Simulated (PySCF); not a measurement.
**Po (polonium, neutral) across methods**

[Xe] 4f14 5d10 6s2 6p4, high-spin 3P determinant. Calculation: PySCF 2.14, in aug-cc-pVTZ-PP with one added diffuse shell each of d, f type with ECP60MDF (6s5p5d3f, 67 functions); scalar relativity through the core potential.

| method | E (hartree) | mean ε 6s β (eV) | mean ε 6p α (eV) | mean ε 6p β (eV) | Σ⟨r²⟩ (bohr²) | ⟨S²⟩ |
| --- | --- | --- | --- | --- | --- | --- |
| r2SCAN | -237.9005 | -16.256 | -6.513 | -5.172 | 68.94 | 2.006 |
| UHF | -236.72617 | -19.958 | -9.799 | -7.954 | 69.64 | 2.011 |
| BHandHLYP | -237.6877 | -18.563 | -8.058 | -6.791 | 69.23 | 2.004 |
| wB97M-V | -237.7341 | -19.735 | -9.259 | -7.993 | 69.29 | 2.003 |
| LDA | -237.4858 | -16.548 | -6.242 | -5.141 | 69.37 | 2.002 |
| PW91 | -237.9019 | -16.203 | -6.185 | -5.029 | 69.46 | 2.003 |
| B97-3 | -237.8317 | -17.357 | -7.148 | -5.871 | 69.05 | 2.004 |
| PBE | -237.8110 | -16.126 | -6.140 | -4.976 | 69.48 | 2.003 |

Estimate the same row for PBE0.

E (hartree) = -237.7961; mean ε 6s β (eV) = -17.369; mean ε 6p α (eV) = -7.224; mean ε 6p β (eV) = -5.927; Σ⟨r²⟩ (bohr²) = 69.06; ⟨S²⟩ = 2.004.

Energies and moments cover only the electrons outside the core potential. Spin-orbit coupling is strong in this species (close to jj coupling), so the high-spin LS determinant is a model state, not a physical level.
